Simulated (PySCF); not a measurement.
Species: C3H10Ge2O.
Structure used (PBE0-D3(BJ)/def2-SVP), in Å, numbered top down from 1:
```
atom  x, y, z in Å
Ge1    2.563   -0.080   -0.151
O2     1.137    0.589   -0.965
Ge3   -0.077   -0.128   -2.055
C4    -1.705   -0.210   -1.018
C5    -1.911    0.796    0.085
C6    -1.644   -0.633    0.426
H7     3.108   -1.275   -0.962
H8     2.155   -0.543    1.263
H9     3.600    1.052   -0.069
H10   -0.197    0.813   -3.270
H11    0.420   -1.527   -2.491
H12   -2.599   -0.510   -1.575
H13   -1.109    1.516    0.271
H14   -2.921    1.188    0.235
H15   -0.668   -0.878    0.858
H16   -2.467   -1.241    0.814
```

Computed at PBE0/pcSseg-1 (PySCF, non-relativistic), with Q(73Ge) = −0.196 b, Q(17O) = −0.0256 b: Ge1, 73Ge (I = 9/2): χzz = -64.32 MHz, η = 0.064; O2, 17O (I = 5/2): χzz = -8.194 MHz, η = 0.470; Ge3, 73Ge (I = 9/2): χzz = -72.64 MHz, η = 0.130.

**Question.** Where would the pure quadrupole (NQR) lines of 73Ge at Ge1 fall for the rigid, isolated species?

**Answer.** From the eigenvalues of H = χ/[4I(2I − 1)] × [3Iz² − I(I + 1) + η(Ix² − Iy²)], steps between neighbouring levels, labelled as for η = 0: ±1/2↔±3/2 2.778 MHz, ±3/2↔±5/2 5.331 MHz, ±5/2↔±7/2 8.033 MHz, ±7/2↔±9/2 10.72 MHz (germanium bonded to O and 3 H).

**Question.** Where would the pure quadrupole (NQR) lines of 17O at O2 fall for the rigid, isolated species?

**Answer.** From the eigenvalues of H = χ/[4I(2I − 1)] × [3Iz² − I(I + 1) + η(Ix² − Iy²)], steps between neighbouring levels, labelled as for η = 0: ±1/2↔±3/2 1.495 MHz, ±3/2↔±5/2 2.364 MHz (oxygen bonded to 2 Ge).

**Question.** Find the zero-field quadrupole resonance frequencies of 73Ge at Ge3.

**Answer.** From the eigenvalues of H = χ/[4I(2I − 1)] × [3Iz² − I(I + 1) + η(Ix² − Iy²)], steps between neighbouring levels, labelled as for η = 0: ±1/2↔±3/2 3.455 MHz, ±3/2↔±5/2 5.934 MHz, ±5/2↔±7/2 9.051 MHz, ±7/2↔±9/2 12.09 MHz (germanium bonded to C, O and 2 H).

In a crystal, neighbours and librations shift these lines. The calculation is non-relativistic, for germanium too. With so small a basis the couplings can be 20 % off.

The run behind these numbers computed NMR shieldings as well. The run took 35 s of wall time on an Arm Neoverse V1 with one thread (shared host).

One conformer stands for the species.
